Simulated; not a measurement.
`C[Si](C)(F)[SeH]` + NH₃ → `C[Si](C)(N)F` + H₂Se at 600 K and 1 bar (ligand exchange at the Si–Se bond).

Computed with an electronic-structure code on PBE0-D4/def2-TZVP structures; ΔE is electronic, products minus reactants. CBS: MP2 limit from def2 TZ/QZ plus the TZ coupled-cluster correction, frozen cores. This one scheme is used for every species. For Se outer-core shells are correlated without core-valence functions, which leaves a few kJ/mol of doubt a bond. Scalar relativity is left out up to krypton. Each species was taken in one conformer, which may not be the lowest.

```tsv
species	CCSD(T)/CBS energy (Eh)	H − E (kJ/mol)	S (J/(mol·K))
`C[Si](C)(F)[SeH]`	-2870.02560	296.4	495.1
NH₃	-56.50880	112.4	219.5
`C[Si](C)(N)F`	-524.63708	343.1	466.7
H₂Se	-2401.89790	57.0	244.8
```

H − E and S are ideal-gas, rigid-rotor, harmonic terms from PBE0-D4/def2-TZVP, for one conformer and one mirror image of each species. 1 Eh = 2625.50 kJ/mol, R = 8.31446 J/(mol·K).

Task: By hand: ΔE, ΔH, ΔS and ΔG.

Result: ΔE = (-524.63708) + (-2401.89790) − (-2870.02560) − (-56.50880) = -0.00058 Eh = -1.5 kJ/mol. Δ(H − E) = 343.1 + 57.0 − 296.4 − 112.4 = -8.7, so ΔH = -10.2 kJ/mol. ΔS = 466.7 + 244.8 − 495.1 − 219.5 = -3.1 J/(mol·K). ΔG = -10.2 − 600 × (-3.1)/1000 = -8.3 kJ/mol.

Task: By hand: the equilibrium constant, and the temperature at which ΔG would vanish if ΔH and ΔS stayed fixed.

Result: log₁₀ K = −ΔG/(RT ln 10) = 0.7. ΔG = 0 at ΔH/ΔS = 3290 K, far beyond where these terms or the molecules hold.

The number of gas molecules stays the same, so ΔS is small and ΔH decides. A doubt of 5 kJ/mol in ΔE shifts log₁₀ K by 0.4 here. Other conformers and mirror images would add mixing entropy, several J/(mol·K) or more a flexible species. These are equilibria of isolated gas molecules and say nothing of rates. Largest T1 diagnostic: 0.010 (customary marks: 0.02 for closed shells, 0.045 for open ones).

Wall-clock times of runs on species here (3 to 13 atoms): PBE0-D4/def2-TZVP relaxation (4 runs), 2.4 to 46 s each on 2 to 4 threads, plus one NVIDIA H100 GPU for one of the runs; PBE0-D4/def2-TZVP vibrational analysis (4 runs), 4.5 s to 2.5 min each on 2 to 4 threads, plus one NVIDIA H100 GPU for one of the runs. They ran on AMD EPYC 7R13 or Intel Xeon at 2.8 GHz. The hosts and some GPUs were shared, so the times are rough. The program was a development build.
